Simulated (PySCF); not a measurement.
**Worked example: chemical shift, span and skew from a shielding tensor**

Si(H)(Me)3 (C₃H₁₀Si), SMILES C[SiH](C)C. Atoms are numbered in the order given.

```xyz
14

Si     0.0000     0.0000     0.3836
C     -1.5476     0.8935    -0.2252
C      1.5476     0.8935    -0.2252
C      0.0000    -1.7871    -0.2252
H      0.0000     0.0000     1.8816
H     -1.5802     0.9123    -1.3274
H     -2.4633     0.3938     0.1306
H     -1.5727     1.9364     0.1306
H      2.4633     0.3938     0.1306
H      1.5802     0.9123    -1.3274
H      1.5727     1.9364     0.1306
H      0.0000    -1.8246    -1.3274
H     -0.8906    -2.3302     0.1306
H      0.8906    -2.3302     0.1306
```

Geometry optimised at B3LYP-D3(BJ)/def2-SVP. The isomer is the one that the SMILES or the coordinates give; other isomers of the formula were not compared.

GIAO shieldings from KT2/pcSseg-1 in PySCF, non-relativistic, no solvent. The symmetric part of the tensor of C2 has the principal values 181.2, 184.6, 189.3 ppm. The same nucleus in TMS has σ = 185.1 ppm at this level (PySCF, at its B3LYP-D3(BJ)/def2-TZVP geometry).

### Question
Work out the isotropic shielding, the ¹³C shift against TMS, the span and the skew.

### Answer

σ(iso) = (σ11 + σ22 + σ33)/3 = 185.0 ppm. δ = σ(ref) − σ(iso) = 185.1 − (185.0) = 0.1 ppm. The two molecules' geometries were optimised in different basis sets, which can change σ by more than this small δ, so neither its sign nor its size is settled here.
Span Ω = σ33 − σ11 = 8.1 ppm. Skew κ = 3(σ(iso) − σ22)/Ω = 0.16. Tumbling in solution averages the tensor to δ; in a static solid the shielding alone would spread this spin-1/2 line over Ω.
